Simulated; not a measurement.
Ideal-gas functions of `[SiH3]N=C=S` at 600 K and 1 bar, from a frequency run at PBE0-D4/def2-TZVP.

Molar mass 89.19 g/mol, point group C3v (symmetry number 3), electronic degeneracy 1, moments of inertia 5.966, 334.308, 334.308 u Å². Harmonic wavenumbers (cm⁻¹, unscaled): 63, 63, 498, 498, 505, 702, 702, 944, 944, 947, 1079, 2174, 2252, 2254, 2254.

Use S(trans) = R[1.5 ln M + 2.5 ln T − 1.1517]; rotational temperatures θ = 24.2544 K / I; S(rot) = R[ln(√π/σ · √(T³/θAθBθC)) + 1.5]; for each mode x = 1.438777 ν̃/T, S = R[x/(eˣ − 1) − ln(1 − e⁻ˣ)] and H = RT x/(eˣ − 1); 1 cm⁻¹ = 0.0119627 kJ/mol; R = 8.31446 J/(mol·K).

Q: By hand: the entropy, in J/(mol·K).

A: Translation 179.4. Rotation: θ = 4.0654, 0.0726, 0.0726 K, giving 103.9. Vibration, mode by mode: 24.04, 24.04, 7.32, 7.32, 7.21, 4.90, 4.90, 3.10, 3.10, 3.08, 2.40, 0.28, 0.24, 0.24, 0.24, in all 92.4. Electronic 0.0. Sum 375.7 J/(mol·K).

Q: By hand: H − E and G − E in kJ/mol, counted from the electronic energy.

A: Zero-point energy ½ × 15879 × 0.0119627 = 95.0; thermal vibration 26.3; translation, rotation and pV give 4 RT = 20.0. H − E = 141.3 kJ/mol, and G − E = 141.3 − 600 × 375.7/1000 = -84.1 kJ/mol.

Vibration gives 25 % of the entropy, 48.1 J/(mol·K) of it from the modes under 150 cm⁻¹: soft modes count most, and the harmonic formula is weakest for them.

Wall times of runs on this molecule (7 atoms): PBE0-D4/def2-TZVP relaxation, 41 s; PBE0-D4/def2-TZVP vibrational analysis, 1.9 min. They ran on 2 threads of AMD EPYC 7R13. The hosts were shared, and the program was a development build.
